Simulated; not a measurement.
Trial structure: Ge(OH)4 (intended: SMILES [OH][Ge]([OH])([OH])[OH]), torsions set: O1-Ge2-O3-H7 = 120 deg, O1-Ge2-O4-H8 = 0 deg.

```xyz
9

O      0.5083     1.3788    -0.6858
Ge     0.0765    -0.0056     0.2447
O     -1.0968     0.3131     1.4653
O     -0.6078    -1.1712    -0.8255
O      1.5129    -0.5388     1.0222
H     -0.1235     1.6620    -1.3436
H     -1.9118    -0.1809     1.3908
H     -0.6541    -0.9083    -1.7435
H      2.2961    -0.5493     0.4752
```
Charge 0, spin multiplicity 1.

Q: Describe the outcome of relaxing it with B3LYP (VWN5)/def2-TZVP, restricted.

A: After 14 energy evaluations the energy has fallen by 29.37 kJ/mol and the intended bonds are there. The end point (S4): minimum. The set torsions now read 154, 88°.

Final geometry:
```xyz
9

O      0.5692     1.4719    -0.7952
Ge    -0.0001     0.0002    -0.0002
O     -1.1043     0.5261     1.2750
O     -0.9128    -1.1310    -1.0049
O      1.4475    -0.8669     0.5238
H     -0.0831     2.1810    -0.7635
H     -1.7535    -0.1502     1.4992
H     -0.3412    -1.7600    -1.4598
H      2.1782    -0.2714     0.7254
```

Bonds are judged by distance (1.2 times the sum of covalent radii, 1.32 for bridging hydrogen, 1.5 where pieces are held stiffly; atoms across a flat four-ring of two O, N, S or halogen bridges, and doubly bridged s-block atoms, are not joined).
